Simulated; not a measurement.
Au(NCMe)Cl (C2H3AuClN). Total charge 0; triplet. Geometry PBE0-D4/def2-SVP, that of the neutral singlet; atoms count from 1.

```tsv
atom	x (Å)	y (Å)	z (Å)
Au1	-1.750	0.868	-1.993
N2	-0.510	0.260	-0.570
C3	0.215	-0.102	0.250
C4	1.123	-0.556	1.280
H5	2.018	-1.002	0.821
H6	0.629	-1.311	1.910
H7	1.429	0.292	1.911
Cl8	-3.154	1.553	-3.610
```

In the def2 sets Au takes a core potential; there is no spin–orbit coupling. At PBE0-D4/def2-TZVP a singlet of charge 0 lies 5.31 eV below the triplet at the same geometry.

**Question.** Estimate the Mulliken populations from the PBE0/def2-TZVP orbitals of the program.

**Answer.** 
| atom | charge (e) | spin (α − β) | d electrons |
| --- | --- | --- | --- |
| Au1 | 0.38 | 0.56 | 9.27 |
| N2 | -0.32 | 0.34 | – |
| C3 | -0.07 | 0.63 | – |
| C4 | -0.25 | -0.06 | – |
| H5 | 0.16 | 0.00 | – |
| H6 | 0.14 | 0.06 | – |
| H7 | 0.14 | 0.07 | – |
| Cl8 | -0.19 | 0.40 | – |
Mulliken values and Mayer orders depend strongly on the basis.

**Question.** Where does the spin sit?

**Answer.** Summed by element: Au 0.56, N 0.34, C 0.57, H 0.13, Cl 0.40, of 2 unpaired in all. Largest on single atoms: C3 0.63, Au1 0.56, Cl8 0.40.

**Question.** And the Mayer bond orders between bonded heavy atoms (over 0.3)?

**Answer.** Au1–N2 0.94 (1.98 Å); Au1–Cl8 1.05 (2.25 Å); N2–C3 2.01 (1.15 Å); C3–C4 1.08 (1.45 Å).
